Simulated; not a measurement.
Reactions of CH4N2O, SMILES `NC(N)=O`.

Gas-phase electronic energies from the program, PBE0-D4/def2-TZVP geometries. CCSD(T)/CBS is the MP2 limit (def2-TZVPP, def2-QZVPP) plus CCSD(T) − MP2 in def2-TZVPP, frozen cores. This one scheme is used for every species, atoms too. DFT in def2-TZVPP. B3LYP here is the variant with VWN-RPA as its local correlation; programs differ in this. No spin–orbit coupling; open shells (•) take unrestricted orbitals. Spin–orbit coupling would lower the free atoms: a little for C, O. Each species was taken in one conformer, which may not be the lowest.

```
                                     reaction  ωB97M-V (kJ/mol)  MP2/CBS(def2) (kJ/mol)  B3LYP-D4 (kJ/mol)  CCSD(T)/CBS(def2) (kJ/mol)
                `NC(N)=O` + H₂ → `NC=O` + NH₃               -11                     -14                -13                         -17
            `NC(N)=O` → C• + 4 H• + 2 N• + O•              3176                    3226               3175                        3145
        `NC(N)=O` + CH₃NH₂ → `CNC(N)=O` + NH₃               -16                     -19                -16                         -18
            `NC(N)=O` + H₂S → `NC(=O)S` + NH₃                35                      26                 30                          30
`NC(N)=O` + `N[SiH3]` → `NC(=O)N[SiH3]` + NH₃               -10                     -13                -10                         -13
```

Largest T1 diagnostic: 0.016, for `NC=O`.

Wall-clock times of runs on species here (2 to 11 atoms): PBE0-D4/def2-TZVPP single point (10 runs), 0.05 to 2.6 s each; wB97M-V/def2-TZVPP single point (10 runs), 0.15 to 11 s each; CCSD(T)/def2-TZVPP single point (10 runs), 0.1 s to 2.5 min each; PBE0-D4/def2-TZVP vibrational analysis (8 runs), 0.15 to 62 s each. They ran on 2 to 4 threads of various AMD EPYC and Arm Neoverse processors (where recorded). Some hosts were shared, and the program was a development build.
